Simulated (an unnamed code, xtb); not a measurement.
One start relaxed at several levels (xtb for GFN2-xTB, else the unnamed code in def2-TZVP; the unnamed code runs restricted): TiHCl3, start shape: square planar, trans Cl/Cl, Cl/H.

```xyz
5

Ti     0.1301    -0.0236    -0.0359
Cl    -0.0033     1.8357    -1.7426
Cl    -2.2699     0.4118     0.6261
Cl     0.2635    -1.8830     1.6708
H      1.8797    -0.3410    -0.5185
```
Charge 0, spin multiplicity 1.

The start has about C2v symmetry, which a relaxation tends to keep; saddle points are then followed down their imaginary modes, and whether a run stops on one can hang on numerical noise. Bonds are judged by distance (1.2 times the sum of covalent radii, 1.32 for bridging hydrogen, 1.5 where pieces are held stiffly; atoms across a flat four-ring of two O, N, S or halogen bridges, and doubly bridged s-block atoms, are not joined).

```tsv
level	first stationary point	lowering from it (kcal/mol)	final structure	point group	Cl–Ti bonds (Å)	Ti–H bonds (Å)	lowest mode (cm⁻¹)	rough cost (core-s, shared machine)
GFN2-xTB	saddle of order 2, 500i, 80i cm⁻¹	44.8	same bonds, tetrahedral	C3v	2.133	1.586	119	-
PBE	saddle of order 2, 808i, 65i cm⁻¹	50.0	same bonds, four-coordinate with largest angles of 115° and 115°	C3v	2.178	1.685	108	100
PBE0	saddle of order 2, 821i, 55i cm⁻¹	51.3	same bonds, four-coordinate with largest angles of 116° and 116°	C3v	2.163	1.660	110	200
```
